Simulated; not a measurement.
Reactions of CH3ClF2OSi (`O[Si](F)(F)CCl`).

Computed with an electronic-structure code on PBE0-D4/def2-TZVP structures; ΔE is electronic, products minus reactants. CCSD(T)/CBS adds triple-zeta CCSD(T) − MP2 to the extrapolated MP2 energy (def2 sets, frozen cores). This one scheme is used for every species. Each species was taken in one conformer, which may not be the lowest.

```
                                                        reaction  HF/CBS(def2) (kcal/mol)
                    `O[Si](F)(F)CCl` + H₂ → `O[SiH](F)CCl` + H–F                     33.8
                 `O[Si](F)(F)CCl` + H–F → `O[Si](F)(F)F` + `CCl`                    -44.5
      `O[Si](F)(F)CCl` + `O[SiH3]` → `O[SiH2]C[Si](O)(F)F` + HCl                    -21.4
                 `O[Si](F)(F)CCl` + H₂O → `O[Si](O)(F)F` + `CCl`                    -34.1
                 `O[Si](F)(F)CCl` + NH₃ → `N[Si](O)(F)F` + `CCl`                    -22.6
`O[Si](F)(F)CCl` + `C[O][AlH2]` → `[AlH2][O]CCCl` + `O[SiH](F)F`                      2.3
```

Task: Give the CCSD(T)/CBS values in the same order. (Estimate.)

Result: The calculation gave: 32.5, -36.1, -25.5, -27.4, -18.0, 3.5 kcal/mol.

Largest T1 diagnostic: 0.012, for `C[O][AlH2]`.

Wall times of runs on species here: PBE0-D4/def2-TZVP vibrational analysis (15 runs), 0.15 s to 3.1 min each. They ran on 2 to 4 threads of various AMD EPYC and Arm Neoverse processors (where recorded). Some shared hosts; development build.
